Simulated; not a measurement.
Results of a calculation; reference values are marked as such.
Question: The table gives one normalised radial function P(r) = r R(r) of Cm92+ in [He] 2s2 (r in bohr). Code: a radial shooting solver on a logarithmic mesh with Libxc functionals. Model: non-relativistic Kohn-Sham, TPSS, spin-polarised, spherical densities, point nucleus; meta-GGA in the generalised Kohn-Sham scheme; relativity is left out, which matters for an element this heavy.

r,P
0.001351,2.2234
0.001802,2.8399
0.002403,3.5754
0.003205,4.4156
0.004274,5.3151
0.005656,6.1604
0.007543,6.8570
0.01006,7.1864
0.01342,6.9510
0.0179,6.0415
0.02368,4.6004
0.03158,2.8857
0.04212,1.4091
0.05618,0.4934
0.07494,0.1107
0.09995,0.0137
0.1322,0.0008
0.1764,0.0000

Which n and l does it have? It may be an empty orbital.

Answer: n = 1, l = 0: the number of nodes gives n - l - 1 = 0, the rise at small r (about r^(l+1)) gives l, and the extent must fit the shell. The curve is that of 1s. 1s: eigenvalue -122148 eV, 0 radial nodes, <r> = 0.0157 bohr, 90 % of the charge inside 0.0279 bohr.

The calculation behind this needed 0.04 s (wall time) on one thread (processor not recorded).
